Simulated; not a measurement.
The aim was a calculation of C$_{6}$H$_{15}$O$_{3}$, charge +1, singlet, at a GFN2-xTB geometry with B3LYP/STO-3G.

The program was given this input:
Input:
```yaml
crystal:
  periodic: [false, false, false]
  atoms:
    - {symbol: C, position_ang: [2.00319691, -1.89396112, -0.91123273]}
    - {symbol: O, position_ang: [1.50015849, -0.67816609, -0.38698305]}
    - {symbol: C, position_ang: [2.14069834, -0.24398625, 0.79664265]}
    - {symbol: C, position_ang: [1.32776414, 0.97202909, 1.24030437]}
    - {symbol: O, position_ang: [-0.05234813, 0.55484292, 1.11694357]}
    - {symbol: C, position_ang: [-1.05045260, 1.56388955, 0.83483645]}
    - {symbol: C, position_ang: [-2.14387449, 0.82230397, 0.06615548]}
    - {symbol: O, position_ang: [-1.43833896, 0.05312994, -0.88797458]}
    - {symbol: C, position_ang: [-2.24827539, -0.83590854, -1.63607652]}
    - {symbol: H, position_ang: [1.87905965, -2.70943283, -0.19303736]}
    - {symbol: H, position_ang: [3.05920666, -1.79887752, -1.17234350]}
    - {symbol: H, position_ang: [1.42387121, -2.09787488, -1.80777533]}
    - {symbol: H, position_ang: [2.11392576, -1.03492411, 1.55897449]}
    - {symbol: H, position_ang: [3.18479661, 0.03299634, 0.61385684]}
    - {symbol: H, position_ang: [1.52087935, 1.24957983, 2.27735132]}
    - {symbol: H, position_ang: [1.52288630, 1.81997874, 0.57821014]}
    - {symbol: H, position_ang: [-0.05278531, -0.03565584, 0.25755830]}
    - {symbol: H, position_ang: [-0.61924144, 2.35308437, 0.21299360]}
    - {symbol: H, position_ang: [-1.40884942, 1.97869363, 1.77785478]}
    - {symbol: H, position_ang: [-2.72066924, 0.16824867, 0.73471271]}
    - {symbol: H, position_ang: [-2.83029958, 1.52995730, -0.41167145]}
    - {symbol: H, position_ang: [-1.57841629, -1.35070359, -2.31964258]}
    - {symbol: H, position_ang: [-2.74134646, -1.55956467, -0.98078157]}
    - {symbol: H, position_ang: [-3.00313048, -0.29015983, -2.20592601]}
basis:
  gaussian:
    orbitals: STO-3G
hamiltonian:
  xc: b3lyp
total_charge: 1
magnetization: {spin_polarized: true, initial_magnetization: 2}
```

The log (banner, timings and long lists left out):

```
Functional definition: B3LYP
869 factors; integrals over basis functions are off by at most 4.2e-5 eV
mean field evaluation 1: about -12431.1644 eV, gradient 1.1e1 eV
mean field evaluation 2: about -12430.9580 eV, gradient 1.3e1 eV
mean field evaluation 4: about -12432.0245 eV, gradient 1.4e0 eV
mean field evaluation 8: about -12432.0188 eV, gradient 1.8e-1 eV
mean field evaluation 16: about -12432.0190 eV, gradient 4.4e-4 eV
mean field evaluation 32: about -12432.0190 eV, gradient 7.4e-6 eV
mean field -12432.01901494 eV, -456.8682720740 hartree, gradient 7.4e-6 eV, S^2 2.003690; 1 other end points of the search recorded, 0 dependent functions left out
reference -12432.01930125 eV, -456.8682825957 hartree; 38, 36 occupied and 22, 24 virtual orbitals, 869 factors
Total energy: -12432.01930125 eV, -456.8682825957 hartree
```

**Question.** Find the mistake and give the fix.

**Answer.** 2 unpaired electrons were typed, another state of the same parity. The run ends without an error, but with the wrong result: -456.86828 Eh against -457.16207 Eh for the correct input (184.4 kcal/mol). Signs: <S^2> 2.00 in place of 0.00. Mend: 0.
```diff
 total_charge: 1
-magnetization: {spin_polarized: true, initial_magnetization: 2}
```
